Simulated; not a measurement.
Coulomb parameter of the 5f shell of the nobelium ion No+ in the model configuration [Rn] 5f12.5 7s1 7p1.5, as a second difference U = [E(n + 0.5) + E(n - 0.5) - 2 E(n)] / (0.5)^2 with all orbitals relaxed. "Bare": the charge of the atom changes with n. "Screened": the 7p shell takes up the change at fixed total charge, which measures U(5f,5f) + U(7p,7p) - 2 U(5f,7p). Method: Dirac Kohn-Sham, PBE, spin-unpolarised, spherical densities, finite nucleus; open shells are shared between the two j in proportion to 2j + 1; Fermi nuclear charge, rms radius 5.9 fm (estimated from 0.836 A^(1/3) + 0.57 fm); computed with a radial shooting solver on a logarithmic mesh with Libxc functionals.

case,configuration,E - E(n) (eV)
start,[Rn] 5f12.5 7s1 7p1.5,0.000
bare +0.5,[Rn] 5f13 7s1 7p1.5,-10.564
bare -0.5,[Rn] 5f12 7s1 7p1.5,14.200
screened +0.5,[Rn] 5f13 7s1 7p1,-7.648
screened -0.5,[Rn] 5f12 7s1 7p2,9.371

U(bare) = 14.544 eV, U(screened by 7p) = 6.890 eV, against the Slater integral F0(5f,5f) = 24.459 eV with frozen orbitals.

Time and hardware: 5 timed runs behind this took 0.2 to 0.21 s of wall time each (median 0.21 s), on one thread (processor not recorded).
